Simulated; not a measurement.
**Molecular dynamics of CH5Cl2In**

Input:

```yaml
crystal:
  periodic: [false, false, false]
  atoms:
    - { symbol: In, position_ang: [-0.091669, -0.380876, 0.027103] }
    - { symbol: C, position_ang: [-0.050788, -0.055637, 2.372702] }
    - { symbol: H, position_ang: [-1.030253, 0.423018, 2.566458] }
    - { symbol: H, position_ang: [0.091056, -0.830879, 3.163104] }
    - { symbol: H, position_ang: [0.786347, 0.661687, 2.486564] }
    - { symbol: Cl, position_ang: [1.885652, 0.328971, -1.023053] }
    - { symbol: Cl, position_ang: [-2.23202, -0.067766, -0.887526] }
    - { symbol: H, position_ang: [0.110773, -2.172682, 0.819256] }
    - { symbol: H, position_ang: [0.058704, -1.373133, 1.604992] }
basis:
  gaussian: { orbitals: def2-SVP }
hamiltonian:
  xc: pbe
  dispersion: d4
md:
  timestep: 0.5
  n_steps: 200
  ensemble: nve
  temperature: 300.0
  initial_velocities: maxwell_boltzmann
  seed: 11202
```

Launched with:

```bash
$ dft run input.yaml --threads 2 --pin off --max-ram 3072MiB --backend cpu --events-out ev --progress --plain --runs-dir out
```

It starts at the highest image of a converged band. Of that band: Neighbouring images differ by up to 1.8 eV, so the band resolves the path poorly. A vibrational analysis at the climbing image gives one clearly imaginary mode, 1673i cm⁻¹: a first-order saddle point.

Output, in part (step lines, the closing report, with atoms numbered from 0):

```
md step     0: t =     0.00 fs  T =   300.0 K  F+E_penalty+E_count = -31317.29502884 eV  E_kin = 0.271446 eV  conserved = -31317.02358284 eV  (26 SCF iters)
md step     1: t =     0.50 fs  T =   296.2 K  F+E_penalty+E_count = -31317.29148253 eV  E_kin = 0.267971 eV  conserved = -31317.02351176 eV  (29 SCF iters)
md step     2: t =     1.00 fs  T =   285.4 K  F+E_penalty+E_count = -31317.28159683 eV  E_kin = 0.258264 eV  conserved = -31317.02333252 eV  (29 SCF iters)
md step     3: t =     1.50 fs  T =   270.8 K  F+E_penalty+E_count = -31317.26815639 eV  E_kin = 0.245052 eV  conserved = -31317.02310390 eV  (29 SCF iters)
md step     4: t =     2.00 fs  T =   256.2 K  F+E_penalty+E_count = -31317.25473945 eV  E_kin = 0.231847 eV  conserved = -31317.02289274 eV  (28 SCF iters)
md step     5: t =     2.50 fs  T =   245.3 K  F+E_penalty+E_count = -31317.24466926 eV  E_kin = 0.221914 eV  conserved = -31317.02275480 eV  (29 SCF iters)
md step     6: t =     3.00 fs  T =   240.3 K  F+E_penalty+E_count = -31317.24013395 eV  E_kin = 0.217414 eV  conserved = -31317.02272015 eV  (30 SCF iters)
md step     7: t =     3.50 fs  T =   241.9 K  F+E_penalty+E_count = -31317.24169852 eV  E_kin = 0.218910 eV  conserved = -31317.02278871 eV  (31 SCF iters)
[... lines left out ...]
Total energy: -31319.21142829 eV, -1150.9597910655 hartree
Atom 0 at    -0.081807    -0.766100    -0.315117 Å, force     0.305963     0.171840     0.269974 eV/Å
Atom 1 at     0.110158     0.882360     4.544237 Å, force    -0.389824    -0.171776     0.238598 eV/Å
Atom 2 at    -0.594827     0.024963     4.201855 Å, force     0.770936     1.314423     0.191340 eV/Å
Atom 3 at     0.305059     1.664391     3.732097 Å, force    -0.378994    -0.898730     0.582567 eV/Å
Atom 4 at     1.119073     0.366510     4.768137 Å, force    -1.201186     0.850057     0.214193 eV/Å
Atom 5 at     1.650903     0.753439    -0.917842 Å, force    -0.096074    -0.298262     0.060668 eV/Å
Atom 6 at    -2.096355     0.308183    -0.850339 Å, force    -0.245923    -0.018733    -0.074788 eV/Å
Atom 7 at     0.046324    -2.237511     0.595482 Å, force     0.034596     0.157911    -0.219904 eV/Å
Atom 8 at    -0.415498     1.442767     5.440744 Å, force     1.200505    -1.106732    -1.262648 eV/Å
Dipole moment:     0.053529    -0.531149     0.211900 e Å
```

The steps, from the saved trajectory:

```
time (fs)  T (K)  potential energy less start (eV)  conserved less start (meV/atom)
        0    300                             0.000                             0.00
        3    240                             0.055                             0.10
        6    283                             0.016                             0.04
        9    437                            -0.122                             0.19
       12   1036                            -0.671                            -0.61
       15    975                            -0.612                            -0.11
       18   1243                            -0.853                             0.05
       21   1264                            -0.872                             0.06
       24   1770                            -1.336                            -0.65
       27   1626                            -1.203                            -0.31
       30   1559                            -1.138                             0.11
       33   1656                            -1.227                             0.05
       36   1930                            -1.480                            -0.63
       39   2074                            -1.612                            -0.76
       42   1929                            -1.473                             0.05
       45   2086                            -1.617                            -0.06
       48   1974                            -1.513                             0.19
       51   2364                            -1.872                            -0.55
       54   2083                            -1.614                            -0.03
       57   2281                            -1.795                            -0.25
       60   2142                            -1.665                             0.20
       63   2110                            -1.638                            -0.02
       66   1853                            -1.405                            -0.06
       69   1961                            -1.506                            -0.32
       72   2084                            -1.618                            -0.43
       75   1800                            -1.356                             0.11
       78   1814                            -1.370                            -0.05
       81   1879                            -1.430                            -0.07
       84   2101                            -1.635                            -0.57
       87   1929                            -1.475                            -0.16
       90   2046                            -1.580                            -0.05
       93   2197                            -1.716                             0.00
       96   2159                            -1.682                             0.04
       99   2428                            -1.929                            -0.47
```

All steps were run. The conserved energy stayed within 0.94 meV per atom of its start (net change -0.3 meV per atom), so the integration is sound. The kinetic energy rose, since the run started high on the potential surface and went downhill. It ends in pieces (CH4 + Cl2HIn), so much of that is their flight and rotation, not heat. A run of 0.1 ps of so small a system gives no equilibrium averages. The orbitals stay closed-shell, which can raise the energy where a bond breaks towards radicals; this wasn't checked here.

Between its relaxed ends the band would form In1–H8, C2–H9 and break In1–C2, H8–H9. These pairs go: In1–H8 1.97 → 1.74 Å, C2–H9 1.53 → 1.18 Å, In1–C2 2.37 → 5.13 Å, H8–H9 1.12 → 6.10 Å. In the last frame they stand as after the step (other bonds may differ from the relaxed reactants and products). Also parted: In1–H9 1.87 → 6.17 Å. It ends as CH4 + Cl2HIn. Pairs count as bonded within 1.25 times the sum of covalent radii (0.12 Å more for H–H).

Last frame:

```xyz
9
Properties=species:S:1:pos:R:3
In -0.082 -0.766 -0.315
C 0.110 0.882 4.544
H -0.595 0.025 4.202
H 0.305 1.664 3.732
H 1.119 0.366 4.768
Cl 1.651 0.753 -0.918
Cl -2.096 0.308 -0.850
H 0.046 -2.237 0.596
H -0.415 1.443 5.441
```

Time of the run: 6.1 min on 2 threads of Arm Neoverse V1, on a shared host, peak memory 0.14 GiB.
